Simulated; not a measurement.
Valence configurations of Pu2+ (all share [Rn]). All-electron calculation, Dirac Kohn-Sham, PBE, spin-unpolarised, spherical densities, finite nucleus; open shells fill j = l - 1/2 first; Fermi nuclear charge, rms radius 5.8948 fm. Program: a radial shooting solver on a logarithmic mesh with Libxc functionals. Energies are relative to 5f6; eigenvalues in eV.

valence              E (eV)  e(5f5/2)  e(6d3/2)  e(7p1/2)  e(7s1/2)
5f6                   0.000   -15.289         -         -         -
5f5 7s1               2.422   -20.337         -         -   -16.134
5f5.5 6d0.5           1.166   -16.912   -14.072         -         -
5f5.5 7s0.5           0.779   -17.728         -         -   -15.334
5f4 7s2               8.586   -25.959         -         -   -17.748
5f5 7p1               6.542   -21.251         -   -12.543         -
5f5 6d1               2.853   -18.616   -14.694         -         -
5f2 6d2 7s2          29.007   -34.086   -21.086         -   -18.982
5f4.5 6d0.5 7p1       9.177   -23.077   -17.215   -12.786         -
5f3.5 6d0.5 7s1 7p1  17.283   -28.824   -19.777   -13.951   -18.580

NIST lists [Rn] 5f6 as the ground configuration; this level of theory agrees among the configurations tried. The energies are those of spherical spin-averaged densities, not of single terms.

Cost: 10 timed runs behind this took 0.26 to 0.29 s of wall time each (median 0.27 s), on one thread (processor not recorded).
